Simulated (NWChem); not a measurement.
System: AlH$_{2}$SF$_{3}$; SMILES of its parts S.[F][Al]([F])[F]

NWChem input:

```
start job
memory heap 200 mb stack 900 mb global 1100 mb
geometry units angstroms noautosym nocenter noautoz
  Al    -0.098333    -0.632950    -0.044115
  F      1.492133    -0.734494     0.434550
  F     -1.269353    -1.120772     1.022825
  F     -0.406905    -0.783888    -1.672307
  S     -0.223703     1.851884     0.010619
  H      1.121914     1.945281     0.123119
  H     -0.198441     1.910910    -1.341395
end
basis spherical
  * library cc-pvtz
end
dft
  xc xpbe96 cpbe96
  iterations 150
  semidirect filesize 400000000
end
property
  efieldgrad
end
task dft property
```

The geometry was optimised at PBE0/def2-SVP.

Vzz is the largest principal value of the second derivative of the potential at the nucleus (NWChem prints the opposite sign); η is the asymmetry. Non-relativistic.

Atoms are numbered as in the input.

Problem. What results follow from this input? (PBE/cc-pVTZ.) Quantities: Vzz Al1 (a.u.); η Al1; Vzz S5 (a.u.); η S5.

Solution. 
```yaml
Vzz Al1 (a.u.): 0.706
"η Al1": 0.07
Vzz S5 (a.u.): -1.795
"η S5": 0.72
```
